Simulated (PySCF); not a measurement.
One of the candidates below gave these computed data.

All candidates are C5H8BFO2.

| technique | computed result |
| --- | --- |
| Rotational structure | rotational constants A, B, C: 1.940, 1.424, 0.915 GHz [PBE0-D3(BJ)/def2-SVP] |
| UV, first state | lowest singlet excitation: 5.55 eV (223 nm, f = 0.455) [TDDFT PBE0/def2-SVPD] |
| NMR, other nuclei | isotropic shieldings of nuclei other than C and H, by class: 71 (1 B), 209 (2 O), 307 (1 F) ppm [GIAO PBE0/pcSseg-1] |
| 13C NMR | chemical shifts (computed TMS as zero) by class: 152.8 (1 C), 147.3 (1 C), 126.9 (1 C), 122.7 (1 C), 25.1 (1 C) ppm [GIAO PBE0/pcSseg-1] |
| Polarisability | 85.2 au [PBE0/def2-SVPD] |
| Valence photoelectron | vertical ionisation energy: 8.63 eV [ΔSCF PBE0/def2-SVPD] |
| 1H NMR | chemical shifts (computed TMS as zero) by class: 6.47 (1 H), 5.30 (1 H), 5.27 (1 H), 5.20 (1 H), 4.51 (2 H), 1.94 (2 H) ppm [GIAO PBE0/pcSseg-1] |
| Dipole | 1.80 D [PBE0/def2-SVPD] |

Gas-phase values; electronic properties from PySCF, density fitting. Levels stand in brackets. One conformer (not necessarily the lowest) at the PBE0-D3(BJ)/def2-SVP geometry, without solvent, vibrations or thermal averaging. Each NMR value is the plain mean over a class of atoms that symmetry, rotation or inversion makes alike.

Question: Which candidate is it?
A. `F[C@@H]1COB(C2CC2)O1`
B. `C=C(/C=C/F)CB(O)O`
C. `C=C(/C=C\F)CB(O)O`

Answer: C. It is `C=C(/C=C\F)CB(O)O`. Numbering: `[CH2:1]=[C:2](/[CH:3]=[CH:4]\[F:5])[CH2:6][B:7]([OH:8])[OH:9]`. 5 carbons fall into 5 classes; from least to most shielded: vinylic C–F carbon [C4] (152.8 ppm), fully substituted alkene carbon [C2] (147.3 ppm), terminal =CH2 carbon [C1] (126.9 ppm), alkene CH carbon [C3] (122.7 ppm), sp3 carbon bound to boron [C6] (25.1 ppm). Hydrogen classes from least to most shielded: 1 H on a vinylic C–F carbon, C4 (6.47 ppm), 1 H on a terminal =CH2 carbon, C1 (5.30 ppm), 1 H on an alkene CH carbon, C3 (5.27 ppm), 1 H on a terminal =CH2 carbon, C1 (5.20 ppm), 2 H on 2 boron-bound oxygens, O8/O9 (4.51 ppm, a mean of values up to 1.8 ppm apart in this geometry), 2 H on an sp3 carbon bound to boron, C6 (1.94 ppm). The other shieldings belong to: 71 ppm, three-coordinate boron [B7]; 209 ppm, boron-bound oxygen [O8/O9]; 307 ppm, vinyl fluorine [F5]. S1 is mainly HOMO→LUMO (weight 0.96); the largest Löwdin shares of the orbital it empties are 0.29 on the terminal =CH2 carbon, 0.19 on the fully substituted alkene carbon, 0.17 on the vinylic C–F carbon and 0.12 on the alkene CH carbon, of the orbital it fills 0.25 on the terminal =CH2 carbon, 0.22 on the vinylic C–F carbon, 0.16 on the fully substituted alkene carbon and 0.15 on the alkene CH carbon. The optimised geometry has point group C1 and is an asymmetric top.

The others, at the same levels:
- `C=C(/C=C/F)CB(O)O` fails: its computed 13C shifts are 159.2 (1 C), 145.9 (1 C), 123.1 (1 C), 123.0 (1 C), 22.3 (1 C) ppm, 1H shifts are 6.57 (1 H), 6.25 (1 H), 5.18 (1 H), 5.00 (1 H), 3.64 (2 H), 1.47 (2 H) ppm and vertical ionisation energy is 8.40 eV (against 8.63 eV).
- `F[C@@H]1COB(C2CC2)O1` fails: its computed 13C shifts are 111.7 (1 C), 75.8 (1 C), 6.9 (1 C), 6.5 (1 C), -6.4 (1 C) ppm, 1H shifts are 5.85 (1 H), 4.21 (1 H), 4.11 (1 H), 0.74 (1 H), 0.70 (1 H), 0.69 (1 H), 0.68 (1 H), 0.03 (1 H) ppm and lowest singlet excitation is 7.82 eV (159 nm, f = 0.051) (against 5.55 eV).

Each candidate is one conformer, not necessarily the lowest. Dipoles, sizes and rotational constants follow the conformer. The torsions of the flexible species, by atom-mapped SMILES:
- `[F:1][C@@H:2]1[CH2:3][O:4][B:5]([CH:6]2[CH2:7][CH2:8]2)[O:9]1`: O4–B5–C6–C7 -143°

The conformers of `C=C(/C=C\F)CB(O)O` and `C=C(/C=C/F)CB(O)O` aren't listed.

Wall time of the runs with 17 atoms in the input: PBE0/pcSseg-1 NMR shielding (3 runs), 27 to 29 s each; TDDFT PBE0/def2-SVPD (3 runs), 1.8 to 5.5 min each; PBE0-D3(BJ)/def2-SVP geometry optimisation, 2.9 min. They ran on one thread of Arm Neoverse V1 or Arm Neoverse V2. Each time covers all that its run computed. The hosts were shared with other jobs.
